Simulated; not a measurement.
Calculated with an electronic-structure code (gas phase, PBE0-D4/def2-TZVP geometries, no zero-point term in ΔE). CBS: MP2 limit from def2 TZ/QZ plus the TZ coupled-cluster correction, frozen cores. Functionals use def2-TZVPP. HSE06 is defined as in plane-wave codes. Elements past krypton have def2 core potentials. For Te outer-core shells are correlated without core-valence functions, which leaves a few kJ/mol of doubt a bond. One conformer a species, not always the lowest.

`C=NC(=N)[TeH]` + `FC[SiH3]` → `FC([SiH3])[TeH]` + `C=NC=N`  (formal exchange of groups at a Te–C bond)

**Question.** Is it downhill or uphill in electronic energy at CCSD(T)/CBS, and by how much? (Estimate.)

**Answer.** The program gave: Nearly level: ΔE = -0.9 kJ/mol.

**Question.** What do these levels give: revPBE-D4, B97M-V, HSE06-D4, ωB97M-V, B2PLYP, HSE06, MP2/def2-SVP, CCSD/def2-SVP, HF/def2-TZVPP, CCSD/def2-TZVPP, HF/def2-QZVPP, MP2/def2-QZVPP? (Best estimate.)

**Answer.** The calculation gave: revPBE-D4 9.7, B97M-V 4.0, HSE06-D4 4.2, ωB97M-V 1.4, B2PLYP 4.8, HSE06 3.4, MP2/def2-SVP 8.1, CCSD/def2-SVP 2.0, HF/def2-TZVPP 0.7, CCSD/def2-TZVPP 0.6, HF/def2-QZVPP 1.0, MP2/def2-QZVPP 5.8 kJ/mol.

Largest T1 diagnostic among the species: 0.014.

Leaving LDA and LC-ωPBE aside and taking each functional with its dispersion term where it has one, the values spread over 8.3 kJ/mol, from ωB97M-V to revPBE-D4. From BLYP to BHLYP (50 % exact exchange), in def2-TZVPP and without D4, ΔE moves by −4.3 kJ/mol.

Wall-clock times of runs on species here (8 to 9 atoms): revPBE-D4/def2-TZVPP single point (4 runs), 1.4 to 2.3 s each; PBE0-D4/def2-TZVPP single point (4 runs), 1.7 to 3.7 s each; MP2/def2-QZVPP single point (4 runs), 10 to 23 s each; PBE0-D4/def2-TZVP vibrational analysis (4 runs), 55 s to 2.8 min each. They ran on 2 to 4 threads of Arm Neoverse V2 or virtual AMD Turin (where recorded). Some hosts were shared, so the times are rough. The program was a development build.
